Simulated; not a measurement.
All-electron atom: S+ in [Ne] 3s2 3p3. All-electron calculation, scalar-relativistic Kohn-Sham, SOGGA, spin-unpolarised, spherical densities, finite nucleus; Fermi nuclear charge, rms radius 3.2611 fm. Program: a radial shooting solver on a logarithmic mesh with Libxc functionals.

Normalised radial functions P(r) = r R(r), r in bohr:

r,1s,2s,3s
0.007303,0.8211,0.2261,0.0730
0.009284,1.0097,0.2777,0.0897
0.0119,1.2389,0.3402,0.1098
0.01512,1.4934,0.4089,0.1320
0.01923,1.7755,0.4839,0.1561
0.02444,2.0739,0.5608,0.1808
0.03132,2.3787,0.6344,0.2043
0.03982,2.6391,0.6876,0.2210
0.05062,2.8248,0.7058,0.2259
0.06486,2.8893,0.6647,0.2111
0.08245,2.7859,0.5422,0.1691
0.1048,2.4985,0.3183,0.0935
0.1333,2.0457,-0.0125,-0.0171
0.1708,1.4751,-0.4441,-0.1584
0.2171,0.9287,-0.8894,-0.2972
0.276,0.4880,-1.2697,-0.3983
0.3536,0.1975,-1.4876,-0.4131
0.4496,0.0615,-1.4619,-0.3018
0.5715,0.0134,-1.2144,-0.0614
0.7265,0.0018,-0.8389,0.2649
0.931,0.0001,-0.4579,0.5987
1.184,0.0000,-0.1982,0.8154
1.505,0.0000,-0.0634,0.8515
1.928,0.0000,-0.0131,0.7019
2.451,0.0000,-0.0018,0.4605
3.116,0.0000,-0.0001,0.2344
3.961,0.0000,0.0000,0.0899
5.076,0.0000,0.0000,0.0231
6.453,0.0000,0.0000,0.0040

1s: eigenvalue -2413.5 eV, 0 radial nodes, <r> = 0.0970 bohr, 90 % of the charge inside 0.173 bohr. 2s: eigenvalue -222.84 eV, 1 radial node at r = 0.132 bohr, <r> = 0.479 bohr, 90 % of the charge inside 0.751 bohr. 3s: eigenvalue -27.471 eV, 2 radial nodes at r = 0.129, 0.600 bohr, <r> = 1.64 bohr, 90 % of the charge inside 2.47 bohr.

The calculation behind this took 0.04 s on one thread (processor not recorded).
